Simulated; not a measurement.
Species: Rn58+. Configuration: [Ar] 3d10.

Calculated with a radial shooting solver on a logarithmic mesh with Libxc functionals: Dirac Kohn-Sham, relativistic LDA (MacDonald-Vosko exchange, VWN5 correlation), spin-unpolarised, spherical densities, finite nucleus; Fermi nuclear charge, rms radius 5.6915 fm.

Energy parts (hartree):
total: -20752.6379
kinetic: 24851.8002
electron-nucleus: -48719.9985
Hartree: 3343.4728
exchange-correlation: -227.9125

Orbitals (lengths in bohr, moments of r in powers of bohr; <r^-3> diverges for s and p1/2; r(90%) holds 90 % of the orbital's charge):
orbital  occ.  eigenvalue (hartree)  r(90%)  <r^-3>  small-component weight
1s1/2       2             -3716.718  0.0278       -                1.08e-01
2s1/2       2             -779.5019  0.0986       -                2.53e-02
2p1/2       2             -756.2680  0.0858       -                2.54e-02
2p3/2       4             -656.0383  0.0981   27620                2.21e-02
3s1/2       2             -279.2473   0.235       -                8.96e-03
3p1/2       2             -268.9406   0.226       -                8.91e-03
3p3/2       4             -245.0752   0.247    7048                7.99e-03
3d3/2       4             -228.7684   0.220    1254                7.83e-03
3d5/2       6             -223.6364   0.226    1004                7.59e-03

The highest occupied level is 3d5/2 at -6085.5 eV. Summed over all electrons, <r^2> = 0.5193 bohr^2, which gives a Langevin (diamagnetic) susceptibility term of -0.411 x 10^-6 cm^3/mol.

Cost: the calculation behind this took 0.07 s (wall time) on one thread (processor not recorded).
